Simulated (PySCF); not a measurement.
Isomers of C3H9NO3Si2.

All values: PBE0/pcSseg-1 (PySCF) at GFN2-xTB geometries, gas phase, one conformer each.

Problem. Rank by LUMO energy, lowest first.
A. `[CH2:1]=[N:2][CH2:3][SiH2:4][Si@H:5]([OH:6])[C:7](=[O:8])[OH:9]` with C1–N2–C3–Si4 -112°, N2–C3–Si4–Si5 -45°, C3–Si4–Si5–O6 10°, Si4–Si5–O6–H 12°, Si4–Si5–C7–O8 55°
B. `[CH3:1]/[C:2]([CH:3]=[O:4])=[N:5]/[Si@H:6]([OH:7])[O:8][SiH3:9]` with C1–C2–C3–O4 -171°, C2–N5–Si6–O7 -74°, N5–Si6–O7–H 74°, N5–Si6–O8–Si9 110°
C. `[CH:1]#[C:2][Si:3]([OH:4])([OH:5])[O:6][SiH2:7][NH:8][CH3:9]` with C2–Si3–O4–H 84°, C2–Si3–O5–H 68°, C2–Si3–O6–Si7 126°, Si3–O6–Si7–N8 -166°, O6–Si7–N8–C9 -176°
D. `[NH2:1][C:2](=[O:3])[Si@@H:4]1[CH2:5][C@H:6]1[SiH:7]([OH:8])[OH:9]` with H–N1–C2–O3 -1° and -179°, N1–C2–Si4–C5 31°, C5–C6–Si7–O8 167°, C6–Si7–O8–H 156°, C6–Si7–O9–H 57°
E. `[NH2:1][Si@@H:2]([SiH3:3])[C:4](=[O:5])[CH2:6][O:7][CH:8]=[O:9]` with H–N1–Si2–Si3 -40° and -177°, N1–Si2–C4–O5 -22°, Si2–C4–C6–O7 -38°, C4–C6–O7–C8 80°, C6–O7–C8–O9 -3°

Solution. B (-2.86 eV), E (-1.42 eV), A (-0.95 eV), D (-0.60 eV), C (0.27 eV).

Problem. Rank by HOMO–LUMO gap, highest first.
A. `[CH:1]#[C:2][Si:3]([OH:4])([OH:5])[O:6][SiH2:7][NH:8][CH3:9]` with C2–Si3–O4–H 84°, C2–Si3–O5–H 68°, C2–Si3–O6–Si7 126°, Si3–O6–Si7–N8 -166°, O6–Si7–N8–C9 -176°
B. `[CH3:1]/[C:2]([CH:3]=[O:4])=[N:5]/[Si@H:6]([OH:7])[O:8][SiH3:9]` with C1–C2–C3–O4 -171°, C2–N5–Si6–O7 -74°, N5–Si6–O7–H 74°, N5–Si6–O8–Si9 110°
C. `[NH2:1][C:2](=[O:3])[Si@@H:4]1[CH2:5][C@H:6]1[SiH:7]([OH:8])[OH:9]` with H–N1–C2–O3 -1° and -179°, N1–C2–Si4–C5 31°, C5–C6–Si7–O8 167°, C6–Si7–O8–H 156°, C6–Si7–O9–H 57°
D. `[NH2:1][Si@@H:2]([SiH3:3])[C:4](=[O:5])[CH2:6][O:7][CH:8]=[O:9]` with H–N1–Si2–Si3 -40° and -177°, N1–Si2–C4–O5 -22°, Si2–C4–C6–O7 -38°, C4–C6–O7–C8 80°, C6–O7–C8–O9 -3°

Solution. A (6.88 eV), C (6.44 eV), D (5.31 eV), B (4.35 eV).

Problem. Rank by the highest IAO charge on any atom, highest value first.
A. `[NH2:1][C:2](=[O:3])[Si@@H:4]1[CH2:5][C@H:6]1[SiH:7]([OH:8])[OH:9]` with H–N1–C2–O3 -1° and -179°, N1–C2–Si4–C5 31°, C5–C6–Si7–O8 167°, C6–Si7–O8–H 156°, C6–Si7–O9–H 57°
B. `[CH2:1]=[N:2][CH2:3][SiH2:4][Si@H:5]([OH:6])[C:7](=[O:8])[OH:9]` with C1–N2–C3–Si4 -112°, N2–C3–Si4–Si5 -45°, C3–Si4–Si5–O6 10°, Si4–Si5–O6–H 12°, Si4–Si5–C7–O8 55°
C. `[CH2:1]=[CH:2][O:3][Si@:4]([OH:5])([SiH3:6])[C:7]([NH2:8])=[O:9]` with C1–C2–O3–Si4 -176°, C2–O3–Si4–O5 66°, O3–Si4–O5–H 154°, O3–Si4–C7–N8 11°, Si4–C7–N8–H -178° and -7°
D. `[CH:1]#[C:2][Si:3]([OH:4])([OH:5])[O:6][SiH2:7][NH:8][CH3:9]` with C2–Si3–O4–H 84°, C2–Si3–O5–H 68°, C2–Si3–O6–Si7 126°, Si3–O6–Si7–N8 -166°, O6–Si7–N8–C9 -176°
E. `[CH3:1]/[C:2]([CH:3]=[O:4])=[N:5]/[Si@H:6]([OH:7])[O:8][SiH3:9]` with C1–C2–C3–O4 -171°, C2–N5–Si6–O7 -74°, N5–Si6–O7–H 74°, N5–Si6–O8–Si9 110°
F. `[NH2:1][Si@@H:2]([SiH3:3])[C:4](=[O:5])[CH2:6][O:7][CH:8]=[O:9]` with H–N1–Si2–Si3 -40° and -177°, N1–Si2–C4–O5 -22°, Si2–C4–C6–O7 -38°, C4–C6–O7–C8 80°, C6–O7–C8–O9 -3°

Solution. D (+1.609 e), E (+1.395 e), A (+1.346 e), C (+1.163 e), B (+0.861 e), F (+0.689 e).

All values together:

| SMILES | μ (D) | HOMO (eV) | LUMO (eV) | lowest IAO charge (e) | highest IAO charge (e) | lowest Hirshfeld charge (e) | highest Hirshfeld charge (e) |
| --- | --- | --- | --- | --- | --- | --- | --- |
| C#C[Si](O)(O)O[SiH2]NC | 1.67 | -6.60 | 0.27 | -0.882 (O) | +1.609 (Si) | -0.314 (O) | +0.539 (Si) |
| C=CO[Si@](O)([SiH3])C(N)=O | 1.98 | -6.98 | -0.65 | -0.791 (O) | +1.163 (Si) | -0.307 (O) | +0.404 (Si) |
| N[Si@@H]([SiH3])C(=O)COC=O | 1.87 | -6.72 | -1.42 | -0.824 (N) | +0.689 (Si) | -0.317 (N) | +0.275 (Si) |
| C=NC[SiH2][Si@H](O)C(=O)O | 3.48 | -7.43 | -0.95 | -0.803 (O) | +0.861 (Si) | -0.319 (O) | +0.329 (Si) |
| C/C(C=O)=N/[Si@H](O)O[SiH3] | 4.14 | -7.21 | -2.86 | -0.889 (O) | +1.395 (Si) | -0.312 (O) | +0.456 (Si) |
| NC(=O)[Si@@H]1C[C@H]1[SiH](O)O | 4.30 | -7.03 | -0.60 | -0.800 (O) | +1.346 (Si) | -0.319 (O) | +0.449 (Si) |

Conformers: `[CH:1]#[C:2][Si:3]([OH:4])([OH:5])[O:6][SiH2:7][NH:8][CH3:9]` with C2–Si3–O4–H 84°, C2–Si3–O5–H 68°, C2–Si3–O6–Si7 126°, Si3–O6–Si7–N8 -166°, O6–Si7–N8–C9 -176°; `[CH2:1]=[CH:2][O:3][Si@:4]([OH:5])([SiH3:6])[C:7]([NH2:8])=[O:9]` with C1–C2–O3–Si4 -176°, C2–O3–Si4–O5 66°, O3–Si4–O5–H 154°, O3–Si4–C7–N8 11°, Si4–C7–N8–H -178° and -7°; `[NH2:1][Si@@H:2]([SiH3:3])[C:4](=[O:5])[CH2:6][O:7][CH:8]=[O:9]` with H–N1–Si2–Si3 -40° and -177°, N1–Si2–C4–O5 -22°, Si2–C4–C6–O7 -38°, C4–C6–O7–C8 80°, C6–O7–C8–O9 -3°; `[CH2:1]=[N:2][CH2:3][SiH2:4][Si@H:5]([OH:6])[C:7](=[O:8])[OH:9]` with C1–N2–C3–Si4 -112°, N2–C3–Si4–Si5 -45°, C3–Si4–Si5–O6 10°, Si4–Si5–O6–H 12°, Si4–Si5–C7–O8 55°; `[CH3:1]/[C:2]([CH:3]=[O:4])=[N:5]/[Si@H:6]([OH:7])[O:8][SiH3:9]` with C1–C2–C3–O4 -171°, C2–N5–Si6–O7 -74°, N5–Si6–O7–H 74°, N5–Si6–O8–Si9 110°; `[NH2:1][C:2](=[O:3])[Si@@H:4]1[CH2:5][C@H:6]1[SiH:7]([OH:8])[OH:9]` with H–N1–C2–O3 -1° and -179°, N1–C2–Si4–C5 31°, C5–C6–Si7–O8 167°, C6–Si7–O8–H 156°, C6–Si7–O9–H 57°.

Cost: 6 timed runs behind this (PBE0/pcSseg-1 NMR shielding; inputs of 18 atoms) took 44 to 91 s of wall time each (median 77 s), on one thread of Arm Neoverse N1 or Arm Neoverse V1. The hosts were shared with other jobs, which can slow a run.
